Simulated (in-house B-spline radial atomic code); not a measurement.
Binding energies in the hassium ion Hs⁷³⁺

NIST's tabulated ground configuration is [Ar] 3d10 4s2 4p5; each binding energy is the energy of the ion with one electron taken from that subshell, relaxed, less that of the parent. Computed with a radial B-spline atomic code at the basis-set limit: Dirac-Hartree-Fock, average of configuration, Fermi nucleus of rms radius 5.96664 fm. Energies include first-order Breit, QED and recoil terms.

| subshell | X-ray name | binding energy (eV) | -ε (eV) | relaxation (eV) |
| --- | --- | --- | --- | --- |
| 1s | K | 178058 | 179455.3 | 75.4 |
| 2s | L1 | 39740.9 | 39974.5 | 27.8 |
| 3s | M1 | 14042 | 14096.5 | 6.1 |
| 3d3/2 | M4 | 10703 | 10727.9 | 7.0 |
| 3d5/2 | M5 | 10309 | 10327.9 | 6.2 |
| 4s | N1 | 6768.5 | 6785.8 | 0.8 |
| 4p | N2,3 | 6042.5 | 6054.1 | 0.8 |

Relaxation = -ε minus the binding energy without Breit, QED and recoil terms.

Problem. What does it cost to remove both a 1s and a 3d3/2 electron?

Solution. 189030 eV, which is 272.9 eV more than the two single binding energies together.

Problem. What does it cost to remove both a 1s and a 3d5/2 electron?

Solution. 188620 eV, which is 255.1 eV more than the two single binding energies together.

Problem. What does it cost to remove two 1s electrons?

Solution. 359060 eV, which is 2940 eV more than the two single binding energies together.

Time and hardware: 17 timed runs behind this took 0.32 to 0.66 s of wall time each (median 0.35 s), on one thread (processor not recorded).
